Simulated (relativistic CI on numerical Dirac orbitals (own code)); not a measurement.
**Calculated levels, Rf37+**

Method of calculation: Dirac-Coulomb-Breit CI, KLI orbitals optimised for each configuration, model QED (radiative potential, 1s self-energy scaled to tabulated hydrogen-like ionisation energies), unscaled Slater integrals (own radial code, finite nucleus).

Configuration list (outside the closed core [Kr] 4d10): 4f14 5s2 5p5, 4f14 5s 5p6, 4f14 5s2 5p4 5d, 4f14 5s2 5p4 5f, 4f14 5s 5p5 5d, 4f14 5s2 5p4 5g, 4f14 5s 5p5 5f, 4f13 5s2 5p6, 4f14 5p6 5d, 4f14 5s2 5p3 5d 5f, 4f14 5s2 5p4 6s, 4f14 5s 5p5 5g, 4f14 5s 5p4 5d2. Double excitations out of closed p, d and f shells are left out; levels of such configurations are missing from the list, as are those of other unlisted configurations, and high levels can miss mixing partners.

The lowest level is 4f14 5s2 5p5 2P°_3/2, with 100 % of that term; Hund's rules for 4f14 5s2 5p5 give 2P° with J = 3/2, in agreement.

```tsv
No.	Configuration	Term	J	E (eV)	%	Next component (%)	Lifetime (s)
1	4f14 5s2 5p5	2P°	3/2	0.000	100		
2	4f14 5s2 5p4 5d	4D	3/2	135.545	34	33 2D	1.83e-10
3	4f14 5s2 5p4 5d	4D	5/2	137.950	38	23 2F	1.27e-10
4	4f14 5s2 5p4 5d	4P	1/2	138.215	49	28 2P	1.76e-11
5	4f14 5s2 5p4 5d	2F	7/2	139.512	36	29 4F	7.89e-03
6	4f14 5s2 5p4 5d	2D	3/2	146.654	66	18 4F	2.38e-10
7	4f14 5s2 5p5	2P°	1/2	156.325	100		2.25e-08
8	4f14 5s2 5p4 5d	2F	7/2	163.169	49	41 4D	9.19e-06
9	4f14 5s2 5p4 5d	4F	9/2	164.085	68	32 2G	1.14e-05
10	4f14 5s2 5p4 5d	2P	1/2	167.159	57	23 2S	4.36e-12
11	4f14 5s2 5p4 5d	2D	5/2	174.416	54	22 4P	2.08e-10
12	4f14 5s2 5p4 5d	2P	3/2	179.368	41	33 2D	1.02e-12
13	4f14 5s2 5p4 5d	2D	5/2	182.662	58	16 4D	7.27e-13
14	4f14 5s 5p6	2S	1/2	253.582	89	5 4f14 5s2 5p4 5d 4P	5.74e-13
15	4f14 5s2 5p4 5d	4D	1/2	288.036	81	15 2P	2.71e-11
16	4f14 5s2 5p4 5d	4D	3/2	291.890	33	33 4F	9.88e-11
17	4f14 5s2 5p4 5d	4F	5/2	294.691	49	37 2F	1.06e-11
18	4f14 5s2 5p4 5d	2G	7/2	295.684	59	25 2F	3.90e-08
19	4f14 5s2 5p4 5d	2D	5/2	307.865	48	27 2F	2.20e-13
20	4f14 5s2 5p4 5d	2S	1/2	308.128	35	29 2P	1.63e-13
21	4f14 5s2 5p4 5d	2P	3/2	308.250	43	25 2D	2.30e-13
22	4f14 5s2 5p4 5d	4D	7/2	317.378	45	38 4F	2.56e-08
23	4f14 5s2 5p4 5d	2P	3/2	320.238	50	19 4P	4.16e-11
24	4f14 5s2 5p4 5d	2F	5/2	321.726	47	20 4P	1.67e-08
25	4f14 5s2 5p4 5d	2G	9/2	322.112	68	32 4F	3.89e-08
26	4f14 5s2 5p4 5d	2D	5/2	324.086	52	29 4P	9.40e-11
27	4f14 5s2 5p4 5d	2F	7/2	327.111	74	14 4F	3.56e-08
28	4f14 5s2 5p4 5d	2D	3/2	340.584	66	14 2P	6.07e-13
29	4f14 5s2 5p4 5f	2F°	5/2	344.231	39	39 4F°	1.28e-12
30	4f14 5s2 5p4 5d	2P	1/2	344.350	67	29 2S	4.47e-13
31	4f14 5s2 5p4 5f	2D°	3/2	345.537	40	33 4D°	1.24e-12
32	4f14 5s2 5p4 5f	4F°	7/2	346.823	44	19 2G°	1.10e-12
33	4f14 5s2 5p4 5f	4D°	1/2	348.160	65	32 2P°	1.18e-12
34	4f14 5s2 5p4 5f	4G°	9/2	349.484	33	31 2G°	8.30e-13
35	4f14 5s2 5p4 5f	2G°	9/2	353.529	53	36 4F°	1.14e-12
36	4f14 5s2 5p4 5f	4G°	11/2	354.836	68	32 2H°	1.01e-12
37	4f14 5s2 5p4 5f	2F°	5/2	355.144	53	22 4D°	1.05e-12
38	4f14 5s2 5p4 5f	2D°	3/2	357.482	44	31 2P°	1.34e-12
39	4f14 5s2 5p4 5f	2F°	7/2	361.506	55	25 2G°	1.17e-12
40	4f14 5s2 5p4 5f	2D°	5/2	363.328	43	37 2F°	1.11e-12
41	4f14 5s2 5p4 5f	2F°	7/2	364.634	63	14 4D°	1.13e-12
42	4f14 5s 5p5 5d	4P°	1/2	388.810	90	7 4D°	7.13e-13
43	4f14 5s 5p5 5d	4P°	3/2	393.303	59	32 4D°	6.31e-13
44	4f14 5s 5p5 5d	4D°	5/2	397.071	44	24 4F°	5.14e-13
45	4f14 5s 5p5 5d	4F°	7/2	397.568	47	41 2F°	5.52e-13
46	4f14 5s 5p5 5d	2P°	1/2	407.681	70	28 4D°	2.45e-13
47	4f14 5s 5p5 5d	2D°	3/2	408.773	49	20 4F°	2.48e-13
48	4f14 5s 5p5 5d	2F°	5/2	408.819	59	17 4F°	2.48e-13
49	4f14 5s2 5p4 6s	4P	5/2	412.222	68	32 2D	1.36e-12
50	4f14 5s2 5p4 6s	2P	3/2	414.574	56	32 2D	2.17e-13
51	4f14 5s 5p5 5d	4F°	9/2	417.703	98	2 4f14 5s2 5p4 5f 2G°	5.94e-13
52	4f14 5s2 5p4 6s	2S	1/2	420.586	65	24 4P	4.18e-13
53	4f14 5s 5p5 5d	2D°	5/2	422.703	52	35 4P°	6.12e-13
54	4f14 5s 5p5 5d	4D°	7/2	424.712	59	36 2F°	6.32e-13
55	4f14 5s 5p5 5d	2D°	3/2	429.598	52	39 2P°	4.31e-13
56	4f14 5s 5p5 5d	2F°	7/2	434.200	72	17 4F°	2.74e-13
57	4f14 5s 5p5 5d	2D°	5/2	437.644	56	27 2F°	2.92e-13
58	4f14 5s 5p5 5d	2P°	1/2	443.158	70	24 4D°	3.38e-13
59	4f14 5s 5p5 5d	2P°	3/2	447.699	57	16 4D°	2.21e-13
60	4f14 5s2 5p4 5d	2D	3/2	462.261	50	26 4F	2.88e-13
61	4f14 5s2 5p3 5d 5f	4I	9/2	479.386	30	27 2H	
62	4f14 5s2 5p3 5d 5f	4H	7/2	480.641	30	25 2G	
63	4f14 5s2 5p4 5d	2D	5/2	481.682	40	18 2F	1.14e-09
64	4f14 5s2 5p3 5d 5f	4G	5/2	483.735	50	22 6H	
65	4f14 5s2 5p3 5d 5f	4I	11/2	484.376	20	20 2I	
66	4f14 5s2 5p3 5d 5f	4F	3/2	484.477	26	24 2D	
67	4f14 5s2 5p3 5d 5f	4D	1/2	484.665	44	30 2P	
68	4f14 5s2 5p3 5d 5f	2F	5/2	485.033	21	20 4F	
69	4f14 5s2 5p3 5d 5f	2G	7/2	486.532	20	18 2F	
70	4f14 5s2 5p3 5d 5f	4G	7/2	489.790	24	19 4H
```

Energies count from the lowest computed level; ° marks odd parity; lifetimes are radiative, by E1, M1, E2, M2, E3 decay to levels of this space only; some are left blank where a channel outside the calculation adds to the decay or the decay crosses a small, uncertain gap.

The mean weight of the leading LS term, summed over parents, in these 70 levels is 53 %, and that of the leading jj configuration (from the same eigenvectors) 95 %, so jj coupling describes them better and the LS labels are nominal.

At this charge energies of transitions that change n are usually good to better than 1 %, and those within a shell (Δn = 0) to a few per cent.

LS names give the leading component of a level, which can be under half, so a name can repeat, a term be missing and a line seem to break the LS rules.

The run behind this needed 1.1 s of wall time on one thread of Arm Neoverse V2. The host was shared, so the time is rough.
